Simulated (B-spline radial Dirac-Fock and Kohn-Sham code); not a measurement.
## Photoemission from Pa⁴⁺ at 4000 eV, detector at θ = 90°, φ = 0°

System: protactinium as Pa⁴⁺, configuration [Rn] 5f1. Model: Dirac-Hartree-Slater photoionisation with a Latter tail; cross sections with all multipoles, angular parameters from the dipole term and its interference with E2. Program: a radial B-spline solver. Thresholds are orbital energies of the model. For linearly polarised light dσ/dΩ = σ/(4π) [1 + β P₂(cos θ) + (δ + γ cos²θ) sin θ cos φ], with θ from the polarisation vector and φ the angle between the beam and the projection of the electron momentum on the plane normal to the polarisation. The dipole factor is 1 + βP₂ and the non-dipole term is the rest of the bracket. Open shells are filled statistically over j.

The run's input, task.json:

```json
{"items": [{
  "Z": 91,
  "q": 4,
  "cfg": [[1, 0, 2], [2, 0, 2], [2, 1, 6], [3, 0, 2], [3, 1, 6], [3, 2, 10], [4, 0, 2], [4, 1, 6], [4, 2, 10], [4, 3, 14], [5, 0, 2], [5, 1, 6], [5, 2, 10], [5, 3, 1], [6, 0, 2], [6, 1, 6]],
  "A": 231,
  "rrms": 5.6995,
  "do": "xps",
  "hv": [60, 93.0, 94.4, 109.0, 110.0, 144.0, 150, 198.0, 302.0, 400, 432.0, 454.0, 758.0, 908.0, 997.0, 1000, 1220.0, 1230.0, 1570.0, 1620.0, 1780.0, 2000, 2010.0, 2530.0, 2984.4, 2990.0, 4000, 4650.0, 6000, 7350.0]
}]}
```

Launch: `python xray2_run.py task.json out`

```tsv
subshell	threshold (eV)	σ (kb)	β	γ	δ	dipole factor	non-dipole term	dσ/dΩ (kb/sr)
3d3/2	3657.3	148	0.50	-0.25	-0.048	0.749	-0.048	8.25
3d5/2	3484.2	203	0.78	-0.31	-0.035	0.612	-0.035	9.32
4s	1403.6	7.40	1.78	0.57	-0.003	0.112	-0.003	0.0643
4p1/2	1251.7	9.41	1.64	0.19	-0.008	0.182	-0.008	0.130
4p3/2	1031.6	22.6	1.62	0.00	0.001	0.191	+0.001	0.345
4d3/2	784.8	24.7	1.36	0.06	0.040	0.320	+0.040	0.706
4d5/2	743.8	33.7	1.36	0.12	0.036	0.318	+0.036	0.950
4f5/2	418.3	12.1	1.05	0.70	0.164	0.473	+0.164	0.613
4f7/2	407.6	15.0	1.03	0.72	0.165	0.486	+0.165	0.776
5s	346.0	2.09	1.80	0.36	-0.004	0.101	-0.004	0.0162
5p1/2	286.6	2.43	1.71	0.07	-0.011	0.144	-0.011	0.0257
5p3/2	234.4	5.43	1.69	-0.04	0.002	0.155	+0.002	0.0678
5d3/2	146.1	4.60	1.43	0.14	0.040	0.286	+0.040	0.119
5d5/2	138.2	6.22	1.40	0.20	0.036	0.300	+0.036	0.166
5f5/2	45.54	0.0836	1.06	0.72	0.156	0.468	+0.156	0.00416
5f7/2	44.54	0.102	1.03	0.75	0.158	0.484	+0.158	0.00522
6s	87.53	0.464	1.80	0.32	-0.004	0.099	-0.004	0.00352
6p1/2	69.32	0.476	1.73	0.05	-0.011	0.137	-0.011	0.00479
6p3/2	59.42	1.02	1.70	-0.04	0.002	0.149	+0.002	0.0122
```

Values without a named source are computed, but for edge energies of neutral atoms, which are taken from tables.
